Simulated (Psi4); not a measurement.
H2BeO (SMILES [BeH][OH]), singlet, geometry from GFN2-xTB (such geometries of metal compounds can be far from the true shape).

The Psi4 input:
```
memory 2 GB

molecule {
0 1
Be   -0.73751984   -0.44075754   -0.04358773
H    -1.85735340   -1.02236202   -0.11290505
O     0.44602288    0.25400706    0.02340449
H     1.23924970    0.75333564    0.10002009
}

set {
  basis aug-cc-pvdz
}

energy('b3lyp')
print_variables()
```

Task: Estimate the number of basis functions that B3LYP/aug-cc-pVDZ (Psi4) returns for this input.

Result: 64

Task: What total energy does B3LYP/aug-cc-pVDZ give?

Result: -91.2404 Eh

Task: What nuclear repulsion energy does B3LYP/aug-cc-pVDZ give?

Result: 21.1688 Eh

Task: What dipole moment does B3LYP/aug-cc-pVDZ give?

Result: 1.63 D
